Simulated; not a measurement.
NbCp2(NCO)2 (C12H10N2NbO2), 27 atoms. Hardware: 2 threads of AMD EPYC 7R13 on a shared host and a share (18 GiB) of an NVIDIA H100 80GB HBM3.

In the def2 sets Nb takes a core potential; there is no spin–orbit coupling. Correlated methods freeze 16 core orbitals; core or outer-core shells of Nb are correlated, in sets that lack core-valence functions. Single mean-field runs in def2-TZVP are fitted with def2-universal-jkfit.

Question: How many basis functions does each of these runs have, and roughly what does it cost? RPA@PBE/def2-SVP, charge 0 doublet, energy, from earlier orbitals; LC-ωPBE/def2-TZVP, charge 1 singlet at the geometry of the charge 0 doublet, energy, from earlier orbitals; LC-ωPBE (ω = 0.10 bohr⁻¹)/def2-SVP, charge 0 doublet, energy, from earlier orbitals; LC-ωPBE/def2-TZVP, charge 1 triplet at the geometry of the charge 0 doublet, energy, from earlier orbitals; PBE0-D4/def2-TZVP, charge 1 triplet at the geometry of the charge 0 doublet, energy; LC-ωPBE (ω = 0.10 bohr⁻¹)/def2-SVP, charge -1 singlet at the geometry of the charge 0 doublet, energy, from earlier orbitals; PBE0-D4/def2-TZVP, charge 0 doublet, energy and forces, from earlier orbitals; LC-ωPBE (ω = 0.30 bohr⁻¹)/def2-SVP, charge 1 singlet at the geometry of the charge 0 doublet, energy, from earlier orbitals; r2SCANh-D4/def2-TZVP, charge 0 doublet, energy, from earlier orbitals; PBE-D4/def2-TZVP, charge -1 triplet at the geometry of the charge 0 doublet, energy, from earlier orbitals; LC-ωPBE (ω = 0.20 bohr⁻¹)/def2-SVP, charge -1 singlet at the geometry of the charge 0 doublet, energy, from earlier orbitals; PBE0-D4/def2-TZVP, charge -1 triplet at the geometry of the charge 0 doublet, energy.

Answer: Other jobs shared the machine, so times can vary by a factor of up to 3.

```tsv
run	functions	fitting or Cholesky vectors	wall time	peak host memory (GiB)
LC-ωPBE (ω = 0.10 bohr⁻¹)/def2-SVP, charge -1 singlet at the geometry of the charge 0 doublet, energy, from earlier orbitals	305	3383	5.5 s	1
LC-ωPBE (ω = 0.20 bohr⁻¹)/def2-SVP, charge -1 singlet at the geometry of the charge 0 doublet, energy, from earlier orbitals	305	3383	7 s	0.99
LC-ωPBE (ω = 0.10 bohr⁻¹)/def2-SVP, charge 0 doublet, energy, from earlier orbitals	305	3383	7.5 s	1.1
LC-ωPBE (ω = 0.30 bohr⁻¹)/def2-SVP, charge 1 singlet at the geometry of the charge 0 doublet, energy, from earlier orbitals	305	3383	9 s	0.99
r2SCANh-D4/def2-TZVP, charge 0 doublet, energy, from earlier orbitals	596	1643	9.5 s	1.3
LC-ωPBE/def2-TZVP, charge 1 singlet at the geometry of the charge 0 doublet, energy, from earlier orbitals	596	1643	11 s	1
RPA@PBE/def2-SVP, charge 0 doublet, energy, from earlier orbitals	305	3125	11 s	1.7
PBE0-D4/def2-TZVP, charge 0 doublet, energy and forces, from earlier orbitals	596	1643	15 s	1.2
PBE-D4/def2-TZVP, charge -1 triplet at the geometry of the charge 0 doublet, energy, from earlier orbitals	596	1643	15 s	1.2
LC-ωPBE/def2-TZVP, charge 1 triplet at the geometry of the charge 0 doublet, energy, from earlier orbitals	596	1643	17 s	1.2
PBE0-D4/def2-TZVP, charge -1 triplet at the geometry of the charge 0 doublet, energy	596	1643	17 s	1.2
PBE0-D4/def2-TZVP, charge 1 triplet at the geometry of the charge 0 doublet, energy	596	1643	20 s	1.3
```
